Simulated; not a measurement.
Species: Cf XV. Configuration: [Hg] 5f3 6p1. Method: scalar-relativistic Kohn-Sham, LB94 model potential, spin-polarised, spherical densities, finite nucleus; open shells are filled with parallel spins first (spin-orbit coupling, left out, can overturn this in heavy ions); Fermi nuclear charge, rms radius 5.84 fm (estimated from 0.836 A^(1/3) + 0.57 fm); computed with a radial shooting solver on a logarithmic mesh with Libxc functionals. Some entries of the table are withheld. Estimate them.

orbital,occ.,eigenvalue (eV),<r> (bohr)
1s up,1,-136167.9,0.01238
1s down,1,-136167.9,0.01238
2s up,1,-26343.50,0.05191
2s down,1,-26343.47,0.05191
2p up,3,-21427.59,0.04927
2p down,3,-21427.53,0.04927
3s up,1,-6997.273,0.1341
3s down,1,-6997.039,0.1341
3p up,3,-5652.918,0.1398
3p down,3,-5652.636,0.1398
3d up,5,-4595.140,0.1276
3d down,5,-4594.945,0.1276
4s up,1,-2048.843,0.2888
4s down,1,-2048.299,0.2888
4p up,3,-1611.779,0.3136
4p down,3,-1611.421,0.3137
4d up,5,-1209.466,0.3239
4d down,5,-1209.163,0.3240
4f up,7,-797.8734,0.3138
4f down,7,-797.4626,0.3140
5s up,1,-671.7005,0.5828
5s down,1,-671.5128,0.5824
5p up,3,-528.9472,0.6558
5p down,3,-528.4836,0.6552
5d up,5,-388.9110,0.7425
5d down,5,-388.2383,0.7417
6s up,1,-292.8344,1.127
6s down,1,-291.7237,1.126
5f up,3,(1),0.8943
5f down,0,(2),0.8922
6p up,1,-245.2908,1.276
6p down,0,-244.0189,1.275
6d up,0,-195.2869,1.474
6d down,0,-193.9536,1.475
7s up,0,-167.6689,(3)
7s down,0,-166.7150,(4)

Answer. 
(1) 5f up eigenvalue (eV): -254.0175
(2) 5f down eigenvalue (eV): -253.1240
(3) 7s up <r> (bohr): 1.891
(4) 7s down <r> (bohr): 1.898

Time and hardware: the run behind this took 0.41 s of wall time on one thread (processor not recorded).
